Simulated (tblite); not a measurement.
Species: C8H9ClS.
Geometry (GFN2-xTB, Å), atoms numbered from 1 in this order:
```xyz
19
C8H9ClS angstrom
C     -2.544   -0.032   -0.244
C     -1.503   -0.879    0.491
C     -0.116   -0.460    0.101
C      0.521   -1.077   -0.964
C      1.784   -0.683   -1.370
C      2.429    0.341   -0.703
C      1.805    0.968    0.361
Cl     2.677    2.246    1.162
C      0.530    0.584    0.773
S     -0.304    1.365    2.118
H     -2.428   -0.144   -1.320
H     -3.548   -0.342    0.035
H     -2.423    1.018    0.009
H     -1.649   -1.931    0.241
H     -1.638   -0.762    1.568
H      0.016   -1.880   -1.480
H      2.267   -1.171   -2.202
H      3.417    0.658   -1.000
H      0.697    2.192    2.416
```

Level: GFN2-xTB in tblite, geometry and Hessian alike; calculated harmonic values, unscaled, isolated species. Errors from tens to a few hundred cm⁻¹ against measured bands are possible. Modes of hydrogen on sulfur can be 10 to 20 % off. One conformer, not necessarily the lowest.

Harmonic wavenumbers (cm⁻¹): 61.9, 72.5, 151.9, 196.8, 213.3, 224.9, 242.3, 274.1, 311.4, 358.7, 419.8, 461.9, 474.5, 537.0, 577.3, 669.7, 710.4, 797.4, 813.4, 824.8, 889.0, 891.4, 914.1, 1003.7, 1045.2, 1075.4, 1081.8, 1135.1, 1167.9, 1194.2, 1230.8, 1250.0, 1316.4, 1318.6, 1408.1, 1409.7, 1436.8, 1483.6, 1496.2, 1500.9, 1558.8, 1578.5, 2417.9, 2979.3, 2987.3, 3036.0, 3042.0, 3047.8, 3086.5, 3095.8, 3105.9.

A = 1397, B = 841.8, C = 553.6 MHz; mass 172.011 u (most abundant isotopes); point group C1, symmetry number 1.

Q: What is the zero-point energy?

A: Half the sum of the wavenumbers: 31289 cm⁻¹ = 374.30 kJ/mol.

Q: Give the ideal-gas entropy at 500 K and 1 bar in the rigid-rotor, harmonic-oscillator model (classical rotation).

A: Translation 183.80, rotation 134.40, vibration 211.13: S = 529.3 J/(mol K).

Q: And Cp and H(500 K) − H(0)?

A: Cp = 249.08 J/(mol K), of which vibrations give 215.83 (their classical limit is 51 R = 424.0); H(500 K) − H(0) = 72.68 kJ/mol without the zero-point energy, 56.05 from vibrations.

Q: How do the functions run with temperature in this model?

A: 
| T (K) | S (J/(mol K)) | Cp (J/(mol K)) | H − H(0) (kJ/mol) | G − H(0) (kJ/mol) | ln q(vib) |
| --- | --- | --- | --- | --- | --- |
| 50 | 250.8 | 50.5 | 1.98 | -10.56 | 0.34 |
| 100 | 294.1 | 77.7 | 5.18 | -24.23 | 1.30 |
| 298.15 | 421.6 | 170.1 | 29.95 | -95.76 | 6.43 |
| 373.15 | 463.3 | 202.3 | 43.93 | -128.96 | 8.47 |
| 750 | 643.5 | 313.0 | 143.60 | -339.01 | 18.47 |
| 1000 | 739.4 | 353.3 | 227.24 | -512.20 | 24.56 |

q(vib) and H(0) count from the zero-point level.

Q: Which modes carry the vibrational entropy at 500 K?

A: 61.9 cm⁻¹: 22.67; 72.5 cm⁻¹: 21.36; 151.9 cm⁻¹: 15.26; 196.8 cm⁻¹: 13.15; 213.3 cm⁻¹: 12.50; 224.9 cm⁻¹: 12.08 J/(mol K); the other 45 give 114.11 together.

Hindered rotation and anharmonicity are outside this model. Other conformers, if any are populated, would add a mixing term that is left out. The structure is chiral; the term R ln 2 for an equal mix with its mirror image is left out.
